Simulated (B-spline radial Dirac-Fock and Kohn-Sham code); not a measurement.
## Electron momentum distribution of Es¹⁴⁺: Compton profiles

System: einsteinium as Es¹⁴⁺ in the configuration [Xe] 4f14 5d10 5f4 6s2 6p1.

Input file task.json (cfg lists n, l and occupation; rrms is the nuclear radius in fm):

```json
{"items": [{
  "Z": 99,
  "q": 14,
  "cfg": [[1, 0, 2], [2, 0, 2], [2, 1, 6], [3, 0, 2], [3, 1, 6], [3, 2, 10], [4, 0, 2], [4, 1, 6], [4, 2, 10], [4, 3, 14], [5, 0, 2], [5, 1, 6], [5, 2, 10], [5, 3, 4], [6, 0, 2], [6, 1, 1]],
  "A": 252,
  "rrms": 5.8505,
  "do": ["scatter"],
  "s": [0.0, 0.05, 0.1, 0.15, 0.2, 0.25, 0.3, 0.35, 0.4, 0.45, 0.5, 0.6, 0.7, 0.8, 0.9, 1.0, 1.1, 1.2, 1.4, 1.6, 1.8, 2.0, 2.5, 3.0, 3.5, 4.0, 5.0, 6.0],
  "pz": [0, 0.1, 0.2, 0.3, 0.4, 0.5, 0.6, 0.8, 1.0, 1.2, 1.4, 1.6, 1.8, 2.0, 2.5, 3.0, 4.0, 5.0, 7.0, 10.0, 15.0, 20.0, 30.0, 40.0, 60.0, 100.0],
  "hv_scatter": [8047.8, 10000, 17479.3, 20000, 30000, 50000, 200000, 1000000]
}]}
```

Run with: `python xray_run.py task.json out`

The computed values come from an atomic code on a B-spline grid: the impulse approximation on relativistic Hartree-Fock (Dirac-Fock) wave functions, averaged over the configuration. pz is in atomic units of momentum; subshell profiles are per electron, for a selection of subshells; open shells are spread over both j values by their weights.

```csv
pz,J total,J 3s1/2,J 4f5/2,J 6p1/2,J 6p3/2
0,6.275,0.0523,0.0410,0.249,0.271
0.2,6.247,0.0522,0.0410,0.249,0.271
0.3,6.214,0.0522,0.0410,0.248,0.271
0.4,6.168,0.0521,0.0410,0.247,0.269
0.5,6.112,0.0521,0.0410,0.246,0.267
0.6,6.046,0.0520,0.0410,0.243,0.263
0.8,5.893,0.0518,0.0410,0.233,0.248
1,5.724,0.0516,0.0410,0.216,0.224
1.2,5.550,0.0513,0.0410,0.192,0.191
1.4,5.380,0.0509,0.0410,0.163,0.155
1.6,5.219,0.0505,0.0410,0.131,0.118
1.8,5.065,0.0500,0.0410,0.102,0.0866
2,4.915,0.0495,0.0410,0.0760,0.0620
2.5,4.523,0.0481,0.0410,0.0363,0.0322
3,4.078,0.0463,0.0410,0.0253,0.0284
4,3.163,0.0422,0.0408,0.0228,0.0215
5,2.503,0.0375,0.0401,0.0125,0.00853
7,1.834,0.0275,0.0363,0.00304,0.00342
10,1.196,0.0148,0.0254,0.00213,0.00155
15,0.6028,0.00516,0.00960,0.000333,0.000373
20,0.3482,0.00399,0.00302,0.000280,0.000243
30,0.1433,0.00285,0.000298,4.94e-05,3.12e-05
40,0.07010,0.000988,3.69e-05,1.79e-05,2.55e-05
60,0.02337,0.000134,1.19e-06,1.27e-05,1.03e-05
100,0.005791,9.58e-05,< 1e-6,2.33e-06,< 1e-6
```

J(0) = 6.275. The 6s1/2 subshell gives the largest part, 12 %.

Mean momentum ⟨p⟩ by subshell (a.u.): 1s1/2 129, 2s1/2 45.8, 2p1/2 59.0, 2p3/2 45.1, 3s1/2 22.4, 3p1/2 26.6, 3p3/2 22.4, 3d3/2 26.9, 3d5/2 25.7, 4s1/2 12.0, 4p1/2 13.6, 4p3/2 11.9, 4d3/2 13.4, 4d5/2 12.9, 4f5/2 14.3, 4f7/2 14.1, 5s1/2 6.29, 5p1/2 6.79, 5p3/2 6.03, 5d3/2 6.34, 5d5/2 6.12, 5f5/2 5.85, 5f7/2 5.76, 6s1/2 3.41, 6p1/2 3.59, 6p3/2 3.26.
